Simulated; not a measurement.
`C#CC[SiH3]` + `O[CH2][ZnH]` → `[SiH3]O[CH2][ZnH]` + `C#CC` at 700 K and 1 bar (ligand exchange at the Si–C bond).

Calculated with an electronic-structure code (gas phase, PBE0-D4/def2-TZVP geometries, no zero-point term in ΔE). CBS: MP2 limit from def2 TZ/QZ plus the TZ coupled-cluster correction, frozen cores. This one scheme is used for every species. Scalar relativity is left out up to krypton. One conformer a species, not always the lowest.

```csv
species,CCSD(T)/CBS energy (Eh),H − E (kJ/mol),S (J/(mol·K))
`C#CC[SiH3]`,-406.77430,256.5,417.9
`O[CH2][ZnH]`,-1893.96502,175.9,372.4
`[SiH3]O[CH2][ZnH]`,-2184.28160,239.7,466.7
`C#CC`,-116.49627,191.4,312.9
```

H − E and S are ideal-gas, rigid-rotor, harmonic terms from PBE0-D4/def2-TZVP, for one conformer and one mirror image of each species. 1 Eh = 2625.50 kJ/mol, R = 8.31446 J/(mol·K).

Task: By hand: ΔE, ΔH, ΔS and ΔG.

Result: ΔE = (-2184.28160) + (-116.49627) − (-406.77430) − (-1893.96502) = -0.03855 Eh = -101.2 kJ/mol. Δ(H − E) = 239.7 + 191.4 − 256.5 − 175.9 = -1.3, so ΔH = -102.5 kJ/mol. ΔS = 466.7 + 312.9 − 417.9 − 372.4 = -10.7 J/(mol·K). ΔG = -102.5 − 700 × (-10.7)/1000 = -95.0 kJ/mol.

Task: By hand: the equilibrium constant, and the temperature at which ΔG would vanish if ΔH and ΔS stayed fixed.

Result: log₁₀ K = −ΔG/(RT ln 10) = 7.1. ΔG = 0 at ΔH/ΔS = 9579 K, far beyond where these terms or the molecules hold.

The number of gas molecules stays the same, so ΔS is small and ΔH decides. A doubt of 5 kJ/mol in ΔE shifts log₁₀ K by 0.4 here. Other conformers and mirror images would add mixing entropy, several J/(mol·K) or more a flexible species. Modes under 60 cm⁻¹, often nearly free rotors, make the harmonic entropy too high. These are equilibria of isolated gas molecules and say nothing of rates. Largest T1 diagnostic: 0.014 (customary marks: 0.02 for closed shells, 0.045 for open ones).

Wall-clock times of runs on species here (7 to 10 atoms): PBE0-D4/def2-TZVP relaxation (4 runs), 4.9 to 26 s each; PBE0-D4/def2-TZVP vibrational analysis (4 runs), 21 s to 2.2 min each. They ran on 2 to 4 threads of various AMD EPYC and Arm Neoverse processors (where recorded). Some hosts were shared, and the program was a development build.
